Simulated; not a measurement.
All-electron atom: Hf V in [Xe] 4f14.

Method: Dirac Kohn-Sham, BP86, spin-unpolarised, spherical densities, finite nucleus; Fermi nuclear charge, rms radius 5.347 fm; computed with a radial shooting solver on a logarithmic mesh with Libxc functionals.

Energy parts (hartree):
| part | energy |
|---|---|
| total | -15094.6991 |
| kinetic | 16878.6114 |
| electron-nucleus | -37482.1188 |
| Hartree | 5819.2897 |
| exchange-correlation | -310.4814 |

Orbitals (lengths in bohr, moments of r in powers of bohr; r(max) is where P^2 peaks):
[
 {"orbital": "1s1/2", "occ.": "2", "eigenvalue (hartree)": "-2397.092", "<r>": "0.01899", "<r^2>": "0.0004952", "r(max)": "0.01190"},
 {"orbital": "2s1/2", "occ.": "2", "eigenvalue (hartree)": "-410.9576", "<r>": "0.07977", "<r^2>": "0.007583", "r(max)": "0.06826"},
 {"orbital": "2p1/2", "occ.": "2", "eigenvalue (hartree)": "-392.6557", "<r>": "0.06611", "<r^2>": "0.005431", "r(max)": "0.05091"},
 {"orbital": "2p3/2", "occ.": "4", "eigenvalue (hartree)": "-348.8411", "<r>": "0.07384", "<r^2>": "0.006637", "r(max)": "0.05753"},
 {"orbital": "3s1/2", "occ.": "2", "eigenvalue (hartree)": "-94.80073", "<r>": "0.2082", "<r^2>": "0.04968", "r(max)": "0.1924"},
 {"orbital": "3p1/2", "occ.": "2", "eigenvalue (hartree)": "-86.66492", "<r>": "0.1980", "<r^2>": "0.04570", "r(max)": "0.1803"},
 {"orbital": "3p3/2", "occ.": "4", "eigenvalue (hartree)": "-77.27575", "<r>": "0.2124", "<r^2>": "0.05236", "r(max)": "0.1940"},
 {"orbital": "3d3/2", "occ.": "4", "eigenvalue (hartree)": "-63.46970", "<r>": "0.1863", "<r^2>": "0.04079", "r(max)": "0.1524"},
 {"orbital": "3d5/2", "occ.": "6", "eigenvalue (hartree)": "-61.42198", "<r>": "0.1908", "<r^2>": "0.04263", "r(max)": "0.1562"},
 {"orbital": "4s1/2", "occ.": "2", "eigenvalue (hartree)": "-20.30370", "<r>": "0.4682", "<r^2>": "0.2478", "r(max)": "0.4378"},
 {"orbital": "4p1/2", "occ.": "2", "eigenvalue (hartree)": "-16.96719", "<r>": "0.4746", "<r^2>": "0.2567", "r(max)": "0.4383"},
 {"orbital": "4p3/2", "occ.": "4", "eigenvalue (hartree)": "-14.81926", "<r>": "0.5075", "<r^2>": "0.2933", "r(max)": "0.4673"},
 {"orbital": "4d3/2", "occ.": "4", "eigenvalue (hartree)": "-9.32864", "<r>": "0.5287", "<r^2>": "0.3246", "r(max)": "0.4659"},
 {"orbital": "4d5/2", "occ.": "6", "eigenvalue (hartree)": "-8.93544", "<r>": "0.5402", "<r^2>": "0.3387", "r(max)": "0.4752"},
 {"orbital": "5s1/2", "occ.": "2", "eigenvalue (hartree)": "-3.96078", "<r>": "1.125", "<r^2>": "1.420", "r(max)": "1.014"},
 {"orbital": "5p1/2", "occ.": "2", "eigenvalue (hartree)": "-3.00056", "<r>": "1.239", "<r^2>": "1.732", "r(max)": "1.093"},
 {"orbital": "5p3/2", "occ.": "4", "eigenvalue (hartree)": "-2.69955", "<r>": "1.332", "<r^2>": "2.002", "r(max)": "1.176"},
 {"orbital": "4f5/2", "occ.": "6", "eigenvalue (hartree)": "-2.16477", "<r>": "0.6635", "<r^2>": "0.5624", "r(max)": "0.4520"},
 {"orbital": "4f7/2", "occ.": "8", "eigenvalue (hartree)": "-2.10028", "<r>": "0.6749", "<r^2>": "0.5830", "r(max)": "0.4572"}
]

The highest occupied level is 4f7/2 at -57.152 eV. The density falls to 0.001 e/bohr^3 at r = 2.87 bohr.

Run time: the run behind this took 0.28 s on one thread (processor not recorded).
